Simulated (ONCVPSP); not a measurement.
## Sb: ONCV pseudisation with LDA (Perdew-Zunger), scalar-relativistic reference atom.

- Element: antimony (Sb)
- Generator: ONCVPSP 4.0.1
- Type: optimised norm-conserving Vanderbilt (ONCV)
- Functional: LDA (Perdew-Zunger)
- Relativity: scalar-relativistic
- Frozen core: [Kr]
- Valence charge: 15
- Reference configuration: 4d10 5s1 5p4
- Partial waves: 5s: rc 1.45 bohr, ncon 5, nbas 8, qcut 3.7 1/bohr, 1 projector; 5p: rc 2.10 bohr, ncon 4, nbas 7, qcut 3.1 1/bohr, 2 projectors, debl 0.5 Ha; 4d: rc 0.90 bohr, ncon 3, nbas 8, qcut 12.5 1/bohr, 3 projectors, debl 1 Ha; f scattering state at 0.28 Ha: rc 2.30 bohr, ncon 3, nbas 6, qcut 5.6 1/bohr, 2 projectors, debl 1.6 Ha
- Local potential: polynomial inside 0.80 bohr (lpopt 5, dvloc0 4 Ha)
- Core correction: Teter function, fcfact 3.5, rcfact 1.3

Q: Does this generation succeed?

A: No. ONCVPSP 4.0.1 stopped with "optimize: ERROR ps0norm > uunorm, code will stop": the continuity conditions at rc already need more norm inside rc than the all-electron wave has, so norm conservation cannot be met. It happened in the s channel.

Cost: the ONCVPSP run behind this lasted 0.32 s of wall time on one thread (processor not recorded).
